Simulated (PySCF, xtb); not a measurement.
In(F)2(OH)(OH2) (F2H3InO2), SMILES O.[OH][In]([F])[F] (of its parts, which are bonded in the computed structure), neutral, multiplicity 1. One conformer was computed; it need not be the lowest.

Harmonic wavenumbers (cm⁻¹) from GFN2-xTB (xtb) at its own minimum, in rising order: 54, 89, 97, 114, 152, 190, 230, 272, 319, 362, 440, 475, 551, 770, 1429, 3460, 3496, 3644.

### Question
What does PBE-D3(BJ)/def2-SVP (PySCF) give at its own minimum? (The exact figures need the calculation; the answer reports its results.)

### Answer
68, 102, 106, 119, 205, 223, 294, 405, 532, 562, 572, 607, 848, 872, 1569, 3284, 3700, 3706. Paired by order, the mean absolute difference is 110 cm⁻¹ and the zero-point energies are 23.1 and 25.4 kcal/mol.
